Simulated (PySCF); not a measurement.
Molfile (atoms numbered from 1):
```
C10H15N
     RDKit          3D

 26 27  0  0  0  0  0  0  0  0999 V2000
    2.8203   -1.4443    0.0531 C   0  0  0  0  0  0  0  0  0  0  0  0
    1.6647   -1.1196   -0.5359 C   0  0  0  0  0  0  0  0  0  0  0  0
    0.8995    0.1084   -0.2529 C   0  0  0  0  0  0  0  0  0  0  0  0
    1.5350    1.2982   -0.1098 C   0  0  0  0  0  0  0  0  0  0  0  0
    0.8208    2.5805    0.1823 C   0  0  0  0  0  0  0  0  0  0  0  0
   -0.6235    2.3176    0.5910 C   0  0  0  0  0  0  0  0  0  0  0  0
   -1.2353    1.2386   -0.2895 C   0  0  0  0  0  0  0  0  0  0  0  0
   -0.4900    0.0039   -0.1720 N   0  0  0  0  0  0  0  0  0  0  0  0
   -1.1628   -1.1929   -0.5406 C   0  0  0  0  0  0  0  0  0  0  0  0
   -1.0121   -2.4108    0.3214 C   0  0  0  0  0  0  0  0  0  0  0  0
   -2.3026   -1.6526    0.3225 C   0  0  0  0  0  0  0  0  0  0  0  0
    3.3719   -2.3390   -0.2459 H   0  0  0  0  0  0  0  0  0  0  0  0
    3.2457   -0.8279    0.8503 H   0  0  0  0  0  0  0  0  0  0  0  0
    1.2506   -1.7927   -1.2943 H   0  0  0  0  0  0  0  0  0  0  0  0
    2.6180    1.3135   -0.2395 H   0  0  0  0  0  0  0  0  0  0  0  0
    0.8514    3.2446   -0.7028 H   0  0  0  0  0  0  0  0  0  0  0  0
    1.3448    3.1378    0.9786 H   0  0  0  0  0  0  0  0  0  0  0  0
   -0.6578    1.9674    1.6358 H   0  0  0  0  0  0  0  0  0  0  0  0
   -1.2264    3.2370    0.5349 H   0  0  0  0  0  0  0  0  0  0  0  0
   -2.2754    1.0397    0.0083 H   0  0  0  0  0  0  0  0  0  0  0  0
   -1.2606    1.5873   -1.3442 H   0  0  0  0  0  0  0  0  0  0  0  0
   -1.2823   -1.3775   -1.6216 H   0  0  0  0  0  0  0  0  0  0  0  0
   -0.3654   -2.3100    1.1954 H   0  0  0  0  0  0  0  0  0  0  0  0
   -0.9686   -3.3858   -0.1705 H   0  0  0  0  0  0  0  0  0  0  0  0
   -3.1755   -2.0903   -0.1679 H   0  0  0  0  0  0  0  0  0  0  0  0
   -2.5262   -1.0484    1.2055 H   0  0  0  0  0  0  0  0  0  0  0  0
  1  2  2  0
  2  3  1  0
  3  4  2  0
  4  5  1  0
  5  6  1  0
  6  7  1  0
  7  8  1  0
  8  9  1  0
  9 10  1  0
 10 11  1  0
  8  3  1  0
 11  9  1  0
  1 12  1  0
  1 13  1  0
  2 14  1  0
  4 15  1  0
  5 16  1  0
  5 17  1  0
  6 18  1  0
  6 19  1  0
  7 20  1  0
  7 21  1  0
  9 22  1  0
 10 23  1  0
 10 24  1  0
 11 25  1  0
 11 26  1  0
M  END
```

Geometry: PBE0-D3(BJ)/def2-SVP; GIAO shifts from PySCF 2.14, gas phase, non-relativistic, averaged over equivalent atoms.

At PBE0/pcSseg-1 (262 basis functions):
| atoms | δ (ppm) |
| --- | --- |
| C3 | 151.2 |
| C2 | 145.6 |
| C1 | 120.4 |
| C4 | 100.6 |
| C7 | 49.0 |
| C9 | 32.5 |
| C6 | 26.0 |
| C5 | 25.9 |
| C10/C11 | 12.1 |
| N8 | 95.1 |
| H14 | 6.65 |
| H13 | 5.60 |
| H12 | 5.06 |
| H15 | 4.62 |
| H20/H21 | 2.83 |
| H16/H17 | 2.11 |
| H22 | 2.07 |
| H18/H19 | 1.58 |
| H24/H25 | 0.56 |
| H23/H26 | 0.48 |

References, each an isolated molecule treated in the same way: TMS for 13C (184.41 ppm), 1H (31.27 ppm); NH3 for 15N (265.67 ppm).

Question: Predict the values at mPW1PW91/pcSseg-1 on the same geometry.

Answer: 
```csv
atoms,δ at mPW1PW91/pcSseg-1,change
C3,151.4,+0.2
C2,145.4,-0.2
C1,120.5,+0.1
C4,100.7,+0.1
C7,48.9,-0.1
C9,32.5,+0.0
C6,26.0,+0.0
C5,25.8,-0.1
C10/C11,12.2,+0.1
N8,94.2,-0.9
H14,6.62,-0.03
H13,5.58,-0.02
H12,5.05,-0.01
H15,4.60,-0.02
H20/H21,2.81,-0.02
H16/H17,2.09,-0.02
H22,2.06,-0.01
H18/H19,1.56,-0.02
H24/H25,0.56,+0.00
H23/H26,0.49,+0.01
```

Shifts are taken against calculated references (same method and geometry level): 13C (σ = 183.54 ppm), 1H (σ = 31.32 ppm) vs TMS; NH3 for 15N (σ = 264.17 ppm).

The largest change is at N8 (enamine nitrogen). Cost: 262 basis functions. The order of the carbon signals is the same at both levels.

Experimental scales use liquid or dissolved standards, which lie at an offset from isolated NH3 (liquid NH3: subtract about 20 ppm).

Wall time of the runs with 26 atoms in the input: mPW1PW91/pcSseg-1 NMR shielding, 36 s; PBE0/pcSseg-1 NMR shielding, 38 s. They ran on 2 threads of AMD EPYC 7B13. The times give a sense of scale, and aren't a controlled comparison. The hosts were shared, so the times are rough.
